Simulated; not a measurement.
A set of 12 reactions (ligand exchange), with CCSD(T)/CBS values in kJ/mol:

```tsv
reaction	ΔE
`O[SiH2][SiH](O)[SiH3]` + `S[SiH](Cl)Cl` → `O[SiH2]S[SiH](Cl)Cl` + `O[SiH2][SiH3]`	-88.3
`[CH3][SnH]([AlH2])[SiH3]` + `[NH2][GeH3]` → `[SiH3][NH][GeH3]` + `[CH3][SnH2][AlH2]`	-19.9
`[SiH3]C[Se][SiH3]` + `N[SiH2]O[SiH3]` → `[SiH3]N[SiH2]O[SiH3]` + `[SiH3]C[SeH]`	3.5
`O[SiH2][SiH](O)[SiH3]` + `[CH3][AlH][OH]` → `[CH3][AlH][O][SiH2]O` + `O[SiH2][SiH3]`	-141.3
`C=C[SiH](O)O[SiH2]O` + `N[SiH3]` → `O[SiH2]N[SiH3]` + `C=C[SiH](O)O`	52.1
`CC[N](C)[InH2]` + CH₃OH → `C[O][InH2]` + `CCNC`	-12.3
`O[SiH2]O[SiH2][SiH3]` + `N[SiH2][AlH2]` → `O[SiH2]N[SiH2][AlH2]` + `O[SiH2][SiH3]`	54.4
`N[SiH2]O[SiH](N)Cl` + `NCN` → `NCN[SiH2]N` + `N[SiH](O)Cl`	64.1
`B[S][AlH2]` + `CB[TeH]` → `CB[Te][AlH2]` + `BS`	-5.4
`[F][Al]([SH])[Br]` + HBr → `[F][Al]([Br])[Br]` + H₂S	-43.3
`N#C[Si](Cl)(Cl)Cl` + HCl → `Cl[Si](Cl)(Cl)Cl` + `C#N`	-67.4
`[F][In]([F])[Br]` + CH₃NH₂ → `C[NH][In]([F])[F]` + HBr	111.8
```

Computed with an electronic-structure code on PBE0-D4/def2-TZVP structures; ΔE is electronic, products minus reactants. CCSD(T)/CBS is the MP2 limit (def2-TZVPP, def2-QZVPP) plus CCSD(T) − MP2 in def2-TZVPP, frozen cores. This one scheme is used for every species. DFT in def2-TZVPP. B3LYP here is the variant with VWN-RPA as its local correlation; programs differ in this. Elements past krypton have def2 core potentials. For Br, Ge, In, Se, Sn, Te outer-core shells are correlated without core-valence functions, which leaves a few kJ/mol of doubt a bond. Scalar relativity is left out up to krypton. One conformer a species, not always the lowest.

Task: Give the mean, mean absolute and largest difference (level minus CCSD(T)/CBS, kJ/mol) for: PBE-D4, r2SCAN-D4, ωB97X-V, B2PLYP, r2SCAN, PBE0, B3LYP, SCS-MP2/def2-TZVPP, CCSD/def2-TZVPP, CCSD(T)/def2-TZVPP, HF/def2-QZVPP, MP2/def2-QZVPP, SCS-MP2/def2-QZVPP, MP2/CBS(def2). (Best estimate.)

Result: the program gave:
| level | mean | mean absolute | largest |
| --- | --- | --- | --- |
| PBE-D4 | 3.8 | 8.3 | 28.5 |
| r2SCAN-D4 | 1.2 | 2.8 | -9.3 |
| ωB97X-V | 0.1 | 3.1 | -10.4 |
| B2PLYP | -0.9 | 3.0 | -11.2 |
| r2SCAN | 0.9 | 3.1 | -10.8 |
| PBE0 | 2.2 | 6.8 | 14.6 |
| B3LYP | 0.1 | 4.2 | -18.0 |
| SCS-MP2/def2-TZVPP | -2.4 | 3.9 | -12.4 |
| CCSD/def2-TZVPP | -0.6 | 3.3 | -6.7 |
| CCSD(T)/def2-TZVPP | -0.1 | 2.2 | 6.3 |
| HF/def2-QZVPP | -3.6 | 14.2 | -36.2 |
| MP2/def2-QZVPP | -2.0 | 2.7 | -10.3 |
| SCS-MP2/def2-QZVPP | -2.4 | 3.4 | -12.2 |
| MP2/CBS(def2) | -1.8 | 2.9 | -11.0 |

The largest T1 diagnostic in the set is 0.017, for `C[O][InH2]` (customary mark 0.02).

CCSD(T)/CBS is a level of theory with its own doubt, and the functionals carry their triple-zeta basis error, so these figures describe this set and don't rank the functionals.

Wall-clock times of runs on species here (2 to 15 atoms): PBE-D4/def2-TZVPP single point (44 runs), 0.2 to 9.5 s each on 2 to 8 threads, plus one NVIDIA H100 GPU for 4 of the runs; wB97X-V/def2-TZVPP single point (44 runs), 0.45 to 25 s each on 2 to 8 threads, plus one NVIDIA H100 GPU for 4 of the runs; MP2/def2-QZVPP single point (36 runs), 4.9 to 37 s each on 2 to 8 threads, plus one NVIDIA H100 GPU for 4 of the runs; PBE0-D4/def2-TZVP vibrational analysis (33 runs), 1.5 s to 3.9 min each on 2 to 8 threads. They ran on various AMD EPYC, Arm Neoverse and Intel Xeon processors (where recorded). Some hosts and some GPUs were shared, so the times are rough. The program was a development build.
